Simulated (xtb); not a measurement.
cyclobutylmethylsilane (C5H12Si), SMILES [SiH3]CC1CCC1. All values are semi-empirical tight-binding results from xtb (GFN2-xTB unless named), good for trends rather than for accurate numbers. Geometry: GFN2-xTB. The values are those of a single conformer.

Optimised geometry:

```xyz
18

Si     2.2102     0.4653     0.5808
C      0.7235    -0.7195     0.5287
C     -0.3160    -0.3304    -0.5075
C     -1.6333    -1.1328    -0.5173
C     -2.4183     0.1860    -0.5653
C     -1.1261     0.9507    -0.2415
H      2.8452     0.5074    -0.7385
H      3.1696    -0.0230     1.5738
H      1.7728     1.8122     0.9514
H      1.0715    -1.7328     0.3124
H      0.2472    -0.7603     1.5112
H      0.1425    -0.3128    -1.4988
H     -1.7898    -1.6825     0.4098
H     -1.7786    -1.8109    -1.3563
H     -3.2270     0.2869     0.1561
H     -2.8036     0.4107    -1.5580
H     -1.0722     1.2621     0.8002
H     -0.8994     1.8047    -0.8765
```

```
Quantity                                        Value
--------------------------------------  -------------
orbital gap                                   5.84 eV
dipole moment                                  0.31 D
zero-point energy                       95.1 kcal/mol
G − E(el) at 298.15 K (modified RRHO)   74.8 kcal/mol
static polarisability (D4 model)           86.5 bohr³
solvation energy, GFN2-xTB/ALPB(water)   0.2 kcal/mol
solvation energy, GFN2-xTB/ALPB(ether)  -4.5 kcal/mol
```

Give the atomic charges and the Wiberg bond orders between heavy atoms. (The exact figures need the calculation; the answer reports its results.)

charges (e) Si1 0.44, C2 -0.16, C3 -0.02, C4 -0.06, C5 -0.06, C6 -0.06, H7 -0.10, H8 -0.11, H9 -0.10, H10 0.02, H11 0.02, H12 0.02, H13 0.03, H14 0.02, H15 0.03, H16 0.03, H17 0.03, H18 0.02. Bond orders Si1–C2 0.90, C2–C3 1.02, C3–C4 0.99, C4–C5 1.01, C3–C6 1.00, C5–C6 1.01.
